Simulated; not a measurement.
Gas-phase electronic energies from the program, PBE0-D4/def2-TZVP geometries. CBS: MP2 limit from def2 TZ/QZ plus the TZ coupled-cluster correction, frozen cores. This one scheme is used for every species. DFT in def2-TZVPP. One conformer a species, not always the lowest.

Reaction (substitution at a C–Al bond): `C[CH2][Al]([OH])[OH]` + ethanol → diethyl ether + `[OH][AlH][OH]`

CCSD(T)/CBS gives +0.62 eV.

(1) Another level gave +0.54 eV. Which?
A. ωB97M-V/def2-TZVPP
B. revPBE/def2-TZVPP
C. B97M-V/def2-TZVPP
D. BHLYP/def2-TZVPP

(2) What do rigid-rotor, harmonic-oscillator terms from PBE0-D4/def2-TZVP frequencies (298.15 K, 1 bar) make of the CCSD(T)/CBS value? (Estimate.)

Largest T1 diagnostic among the species: 0.012.

Answers

(1) D. BHLYP 0.54, ωB97M-V 0.59, B97M-V 0.46, revPBE 0.65 eV.

(2) The calculation gave: ΔZPE = -0.04 eV, ΔH = +0.55 eV, ΔS = -23 J/(mol·K), ΔG = +0.62 eV. Modes under 50 cm⁻¹ make the entropy rough.

Leaving LDA and LC-ωPBE aside and taking each functional with its dispersion term where it has one, the values, not all of them listed here, spread over 0.16 eV, from B97M-V to HSE06-D4. LDA lies −0.10 eV from PBE without D4. At CCSD(T), def2-SVP lies −0.17 eV from the extrapolated value and def2-TZVPP −0.03 eV.

CCSD(T)/CBS has its own doubt, a few kJ/mol and more with outer-core shells, so smaller differences from it don't rank the levels.

Wall times of runs on species here (6 to 15 atoms): LC-wPBE/def2-TZVPP single point (3 runs), 0.45 to 2.8 s each on 4 threads; CCSD(T)/def2-TZVPP single point (4 runs), 2.7 s to 2.9 min each on 2 to 4 threads. They ran on Arm Neoverse V1 or Intel Xeon 6975P-C (where recorded). Some hosts were shared, and the program was a development build.
